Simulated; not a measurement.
Computed with an electronic-structure code on PBE0-D4/def2-TZVP structures; ΔE is electronic, products minus reactants. CBS: MP2 limit from def2 TZ/QZ plus the TZ coupled-cluster correction, frozen cores. Functionals use def2-TZVPP. B3LYP here is the variant with VWN-RPA as its local correlation; programs differ in this. Each species was taken in one conformer, which may not be the lowest.

`NC[SiH2]P` + `[SiH3][AlH][Cl]` → `P[SiH2][AlH][Cl]` + `NC[SiH3]`  (redistribution)

| level | ΔE (eV) |
| --- | --- |
| PBE-D4 | -0.04 |
| B3LYP-D4 | -0.03 |
| B2PLYP | -0.03 |
| CCSD(T)/def2-TZVPP | -0.02 |

What does CCSD(T)/CBS give? (Estimate.)

The calculation gave: -0.02 eV. The listed levels differ from it by -0.02, -0.01, -0.01, 0.00 eV.

Largest T1 diagnostic among the species: 0.013.

CCSD(T)/CBS has its own doubt, a few kJ/mol and more with outer-core shells, so smaller differences from it don't rank the levels.

Wall-clock times of runs on species here: PBE0-D4/def2-TZVP vibrational analysis (3 runs), 72 s to 1.9 min each. They ran on 2 threads of AMD EPYC 9B45 or Arm Neoverse V2 (where recorded). Some shared hosts; development build.
